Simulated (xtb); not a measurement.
Input for xtb:
```
$ xtb mol.xyz --gfn 1 --chrg -1 --opt --json

# file mol.xyz
2

C      0.09374521    -0.13907428    -0.69334180
N     -0.05925767     0.00265622     0.53624334
```

Q: Estimate the total energy at the end of the optimisation that GFN1-xTB run with xtb returns for this input.

A: -146.4635 eV

Q: What is the computed HOMO-LUMO gap (GFN1-xTB)?

A: 4.85 eV
